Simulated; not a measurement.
Cd₂Se⁺. The state is a doublet with charge 1. Geometry relaxed at PBE0-D4/def2-TZVP.

```
atom    x (Å)    y (Å)    z (Å)
 Cd1   1.3290   1.1128  -1.3016
 Cd2  -0.5562  -1.5606   1.3979
 Se3  -0.7729   0.4478  -0.0963
```

In the def2 sets Cd takes a core potential; there is no spin–orbit coupling. The relaxation made no stability test and no search for a lower SCF solution. The structure comes from a short search, and lower isomers may exist.

Problem. Estimate the harmonic wavenumbers at UKS PBE0-D4/def2-TZVP (unscaled). Is this a minimum?

Solution. 41, 166, 180 cm⁻¹. Yes, no mode is imaginary beyond noise. Zero-point energy 2.3 kJ/mol. Hardware: 4 threads of Arm Neoverse V2 on a shared host. Wall time 17 s.
